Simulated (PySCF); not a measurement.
CS, charge +1, doublet, at a GFN2-xTB geometry (a state made from the parent by changing its charge; the spin is typed, not shown lowest).

Input for PySCF:
```python
from pyscf import gto, scf, dft

mol = gto.Mole()
mol.atom = '''
    C    -0.00000000   -0.00000000   -1.07903369
    S     0.00000000    0.00000000    0.40463763
'''
mol.basis = 'cc-pvtz'
mol.charge = 1
mol.spin = 1
mol.verbose = 4
mol.build()

mf = dft.UKS(mol)
mf.xc = 'x3lyp'
mf.kernel()
```

### Question
Give the nuclear repulsion energy at the level X3LYP/cc-pVTZ (PySCF).

### Answer
34.2401 Eh

### Question
What Mulliken (on the basis functions themselves) charges in atom order does X3LYP/cc-pVTZ give?

### Answer
C1 0.32, S2 0.68

### Question
What total energy does X3LYP/cc-pVTZ give?

### Answer
-435.777061 Ha

### Question
What is the computed HOMO energy (X3LYP/cc-pVTZ)?

### Answer
-18.24 eV

These values belong to the state on which the SCF converged, which isn't shown to be the lowest.
